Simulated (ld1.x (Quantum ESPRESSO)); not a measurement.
Building the TM potential for lead (LDA (PZ), fully relativistic).

Pb (Z = 82), norm-conserving Troullier–Martins (Kleinman–Bylander form), made with ld1.x (Quantum ESPRESSO) 7.5 (LDA (PZ), fully relativistic). Core [Xe], reference 4f14 5d10 6s2 6p2. Waves: 6s (bound): rc 1.45 bohr; 6p (bound): rc 2.20 bohr; 4f (bound): rc 0.40 bohr; 5d (bound): rc 1.65 bohr. Local part: the d channel. Core correction: Bessel-smoothed model core, default radius (core density twice the valence density).

Open shells are filled in proportion to 2j + 1 (rel_dist='average').

All-electron outer shells of the reference configuration (LDA (PZ), scalar-relativistic, ld1.x):

```csv
shell,level (eV),outermost node (bohr),outermost maximum (bohr)
5s,-144.42,0.45,0.78
4f,-133.26,–,0.35
5p,-85.96,0.49,0.88
5d,-21.29,0.52,1.07
6s,-12.32,1.01,1.95
6p,-3.71,1.18,2.63
```

(1) Does this generation succeed?

Results:

(1) No. ld1.x (Quantum ESPRESSO) 7.5 stopped with "run_pseudo: Errors in PS-KS equation": the pseudo-atom solver did not find the valence states with the expected number of nodes, which is the usual sign of a ghost state. Before that it printed "Warning: n=4, l=3 expected 0 nodes, found 1".

The run behind this lasted 0.86 s of wall time on one thread (processor not recorded).
